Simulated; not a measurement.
Consider the formal exchange of groups at the Si–Si bond: `FCO[SiH2][SiH3]` + `F[SiH2]F` → `F[SiH](F)[SiH3]` + `FCO[SiH3]`.

Gas-phase electronic energies from the program, PBE0-D4/def2-TZVP geometries. CBS: MP2 limit from def2 TZ/QZ plus the TZ coupled-cluster correction, frozen cores. This one scheme is used for every species. Functionals use def2-TZVPP. B3LYP here is the variant with VWN-RPA as its local correlation; programs differ in this. Each species was taken in one conformer, which may not be the lowest.

`FCO[SiH2][SiH3]`:

Cartesian coordinates in Å:
```
F 0.515 1.764 1.542
C -0.254 1.850 0.400
O -1.219 0.881 0.396
Si -0.904 -0.755 0.432
Si 0.946 -1.322 -0.899
H -0.738 2.829 0.401
H 0.436 1.749 -0.449
H -0.678 -1.215 1.827
H -2.141 -1.391 -0.085
H 2.201 -0.726 -0.368
H 0.756 -0.862 -2.301
H 1.081 -2.804 -0.896
```

`F[SiH2]F`:

Cartesian coordinates in Å:
```
F -1.149 0.963 -0.411
Si 0.005 -0.051 -0.018
F 0.987 0.689 0.984
H -0.600 -1.199 0.682
H 0.756 -0.402 -1.237
```

`F[SiH](F)[SiH3]`:

```xyz
8

F     0.939    1.185    1.653
Si    0.227   -0.134    1.111
F    -1.148   -0.280    1.903
Si   -0.209    0.097   -1.178
H     1.080   -1.284    1.494
H     1.078    0.259   -1.903
H    -0.896   -1.127   -1.667
H    -1.071    1.284   -1.414
```

`FCO[SiH3]`:

```xyz
9

F     1.319   -0.241   -1.450
C     0.107    0.396   -1.293
O    -0.063    0.790    0.007
Si   -0.168   -0.260    1.288
H     0.116    1.284   -1.930
H    -0.665   -0.316   -1.610
H    -0.984   -1.437    0.885
H    -0.834    0.498    2.371
H     1.172   -0.714    1.732
```

| level | ΔE (kJ/mol) | difference from CCSD(T)/CBS |
| --- | --- | --- |
| PBE0-D4 | 6.1 | -0.8 |
| B3LYP-D4 | 4.6 | -2.3 |
| ωB97M-V | 5.4 | -1.5 |
| B2PLYP | 4.1 | -2.8 |
| PBE | 3.3 | -3.6 |
| PBE0 | 4.2 | -2.7 |
| SCS-MP2/def2-TZVPP | 6.9 | 0.0 |
| CCSD(T)/def2-TZVPP | 7.6 | 0.7 |
| HF/CBS(def2) | 1.7 | -5.2 |
| MP2/CBS(def2) | 7.8 | 0.9 |
| CCSD(T)/CBS | 6.9 | 0 |

Largest T1 diagnostic among the species: 0.013.

In def2-TZVPP, CCSD(T) changes the Hartree–Fock value by +5.7 kJ/mol (the triples alone add +0.9 kJ/mol) and MP2 changes it by +6.7 kJ/mol. The D4 term adds +3.0 kJ/mol with B3LYP and +1.9 kJ/mol with PBE0; it sums over pairs of atoms, weighted by their polarisabilities, and B3LYP, whose exchange is more repulsive, gets the larger term.

CCSD(T)/CBS has its own doubt, a few kJ/mol and more with outer-core shells, so smaller differences from it don't rank the levels.

Wall times of runs on species here (5 to 12 atoms): PBE0-D4/def2-TZVPP single point (4 runs), 0.6 to 3.4 s each; B3LYP-D4/def2-TZVPP single point (4 runs), 0.75 to 5.5 s each; B97M-V/def2-TZVPP single point (3 runs), 1.9 to 11 s each; PBE0-D4/def2-TZVP relaxation (4 runs), 2.6 to 45 s each; CCSD(T)/def2-TZVPP single point (4 runs), 1.7 s to 3.6 min each; PBE0-D4/def2-TZVP vibrational analysis (3 runs), 4.1 s to 2 min each. They ran on 2 to 4 threads of Arm Neoverse V1 or Arm Neoverse V2 (where recorded). Some hosts were shared, so the times are rough. The program was a development build.
